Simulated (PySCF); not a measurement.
**Finite-field polarisability of As⁺ (arsenic, charge +1)**

[Ar] 3d10 4s2 4p2, high-spin 3P determinant. All numbers are calculated (PySCF 2.14, the spin-free X2C one-electron Hamiltonian (Gaussian nucleus), in ANO-RCC-VTZP). Frozen: [Ar] 3d10. Energy changes in a uniform field (μhartree):

| axis | F (au) | HF | MP2 | CCSD | CCSD(T) |
| --- | --- | --- | --- | --- | --- |
| x | 0.0036 | -101.278 | -99.787 | -99.421 | -99.381 |
| x | 0.0072 | -405.131 | -399.171 | -397.709 | -397.545 |
| y | 0.0034 | -99.125 | -97.951 | -97.693 | -97.678 |
| y | 0.0068 | -396.591 | -391.898 | -390.864 | -390.805 |

By symmetry the remaining axis equals y.

Question: Derive α along x at CCSD(T) from the two fields.

Answer: With ΔE = −αF²/2 − γF⁴/24, α = −(16 ΔE(F) − ΔE(2F))/(6F²) = 15.34 bohr³.

Question: And the mean polarisability at each level?

Answer: The components xx, yy, zz at CCSD(T) are 15.34, 16.90, 16.90, the third axis being equal by symmetry to one of the two computed. Means: HF 16.64, MP2 16.43, CCSD 16.38, CCSD(T) 16.38 bohr³.

The basis has no added diffuse functions, which lowers α.
